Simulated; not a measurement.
Reactions of FGaH₇NSi₂ (`N[SiH2][Ga]([F])[SiH3]`).

Gas-phase electronic energies from the program, PBE0-D4/def2-TZVP geometries. CBS: MP2 limit from def2 TZ/QZ plus the TZ coupled-cluster correction, frozen cores. This one scheme is used for every species. def2 core potentials past Kr. For Ga, Te outer-core shells are correlated without core-valence functions, which leaves a few kJ/mol of doubt a bond. Scalar relativity is left out up to krypton. Each species was taken in one conformer, which may not be the lowest.

```json
{"reaction": "`N[SiH2][Ga]([F])[SiH3]` + H–F → `N[SiH2]F` + `[F][GaH][SiH3]`", "MP2/CBS(def2) (kJ/mol)": "-150"}
{"reaction": "`N[SiH2][Ga]([F])[SiH3]` + `N[SiH](N)O` → `N[SiH2]N[SiH](N)O` + `[F][GaH][SiH3]`", "MP2/CBS(def2) (kJ/mol)": "-79"}
{"reaction": "`N[SiH2][Ga]([F])[SiH3]` + `B[TeH]` → `B[Te][SiH2]N` + `[F][GaH][SiH3]`", "MP2/CBS(def2) (kJ/mol)": "-65"}
{"reaction": "`N[SiH2][Ga]([F])[SiH3]` + `C=CS` → `C=CS[SiH2]N` + `[F][GaH][SiH3]`", "MP2/CBS(def2) (kJ/mol)": "-70"}
{"reaction": "`N[SiH2][Ga]([F])[SiH3]` + `N[SiH](N)Cl` → `N[SiH2]N[SiH](N)Cl` + `[F][GaH][SiH3]`", "MP2/CBS(def2) (kJ/mol)": "-73"}
{"reaction": "`N[SiH2][Ga]([F])[SiH3]` + `N[Si](O)(F)F` → `N[SiH2]O[Si](N)(F)F` + `[F][GaH][SiH3]`", "MP2/CBS(def2) (kJ/mol)": "-125"}
```

(1) Give the CCSD(T)/CBS values in the same order. (Estimate.)

Largest T1 diagnostic: 0.015, for `B[TeH]`.

Answers

(1) The program gave: -145, -72, -52, -60, -67, -120 kJ/mol.

Wall-clock times of runs on species here (2 to 15 atoms): PBE0-D4/def2-TZVP relaxation (14 runs), 0.76 to 67 s each on 2 to 4 threads, plus one NVIDIA H100 GPU for 4 of the runs; PBE0-D4/def2-TZVP vibrational analysis (9 runs), 1.2 s to 2.7 min each on 2 to 4 threads. They ran on various AMD EPYC, Arm Neoverse and Intel Xeon processors (where recorded). Some hosts and some GPUs were shared, and the program was a development build.
